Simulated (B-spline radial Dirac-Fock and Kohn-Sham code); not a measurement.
Pa⁵⁺ 4p1/2: cross section and angular parameters

System: protactinium as Pa⁵⁺, 1s2 2s2 2p6 3s2 3p6 3d10 4s2 4p6 4d10 4f14 5s2 5p6 5d10 6s2 6p6; threshold 1270.7 eV (orbital energy of the model). Method: Dirac-Hartree-Slater photoionisation with a Latter tail; cross sections with all multipoles, angular parameters from the dipole term and its interference with E2. Computed with a radial atomic solver.

For linearly polarised light dσ/dΩ = σ/(4π) [1 + β P₂(cos θ) + (δ + γ cos²θ) sin θ cos φ], with θ from the polarisation vector and φ the angle between the beam and the projection of the electron momentum on the plane normal to the polarisation.

```tsv
hν (eV)	σ (kb)	β	γ	δ
1710	22.3	0.892	0.587	0.096
1750	22.1	0.945	0.619	0.087
2670	15.4	1.469	0.556	0.007
2810	14.6	1.501	0.510	0.004
2984.4	13.6	1.534	0.453	0.001
3300	?	?	?	?
3680	10.5	1.615	0.259	-0.006
4080	9.15	1.641	0.176	-0.008
5414.7	5.94	1.679	0.025	-0.010
7310	3.59	1.682	0.021	-0.010
7650	3.31	1.680	0.035	-0.010
8047.8	3.03	1.677	0.055	-0.010
9251.7	2.33	1.666	0.135	-0.008
10400	1.86	1.654	0.229	-0.007
10700	1.76	1.650	0.255	-0.006
12000	1.40	1.635	0.372	-0.004
```

Question: Give the values at 3300 eV.

Answer: σ = 12.1 kb, β = 1.578, γ = 0.357, δ = -0.003.
